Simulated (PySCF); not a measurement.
## Gas-phase XPS of Cu(py)H, computed

Compound: Cu(py)H, C₅H₆CuN (singlet state).
Structure used (PBE0-D3(BJ)/def2-SVP), in Å, numbered top down from 1:
```xyz
13
C5H6CuN angstrom
Cu    -0.0187    0.0026   -2.8769
N     -0.0014   -0.0034   -0.9302
C      0.7872   -0.8494   -0.2528
C      0.8258   -0.8852    1.1359
C      0.0154   -0.0080    1.8522
C     -0.8041    0.8711    1.1485
C     -0.7820    0.8401   -0.2407
H      1.4069   -1.5195   -0.8536
H      1.4849   -1.5931    1.6420
H      0.0222   -0.0096    2.9444
H     -1.4569    1.5770    1.6649
H     -1.4089    1.5125   -0.8320
H     -0.0399    0.0128   -4.3796
```

Theory: PySCF, delta-SCF UKS SCAN, pcX-2 on the ionised atom (unc-x2c-TZVPall on a metal), pcseg-1 elsewhere, spin-free X2C. Vertical ΔSCF values, vacuum level as zero.

What binding energy does each computed site have?

```tsv
atom(s)	bonded to	level	binding energy (eV)	2p1/2 (eV)	count
Cu1	N and H	Cu 2p3/2	936.90	957.57	1
C3/C7	N, C and H	C 1s	291.83	–	2
```

Which photon energy gives electrons from Cu 2p3/2 of Cu1 a kinetic energy of 100 eV, and what is their de Broglie wavelength?

hν = 936.90 + 100 = 1036.90 eV, recoil neglected; λ = 12.264 Å/√(E/eV) = 1.23 Å.

Which photon wavelength matches the Cu 2p3/2 of Cu1 threshold?

λ = hc/E = 12398.42 eV Å / 936.90 eV = 13.233 Å.

Atoms equivalent by their bonding share one computed value, that of the first of them. The list is incomplete; no value stands for C 1s of C4, C5, C6 (hole states with ⟨S²⟩ of 1 or more are left out). The unrestricted hole states depart most from a pure doublet (⟨S²⟩ = 0.75; over 0.85 named) for C 1s of C3/C7 (0.91), which makes this value less certain. The 2p values add to the ΔSCF energy of one spin-free hole a correction within the shell (spin–orbit coupling, ligand field). 2p1/2 minus 2p3/2 (ligand field included): Cu 20.67 eV. Satellites of the metal's 2p lines aren't described. No level of nitrogen is listed. Isolated species at its PBE0-D3(BJ)/def2-SVP geometry, gas phase. Metal 2p energies of this one-determinant scheme are less reliable than its 1s energies.

Time: 2.6 min of wall time; peak memory 0.66 GiB. Hardware: one thread, Arm Neoverse V1 (aarch64), shared host with 32 logical CPUs at a one-minute load of 34.
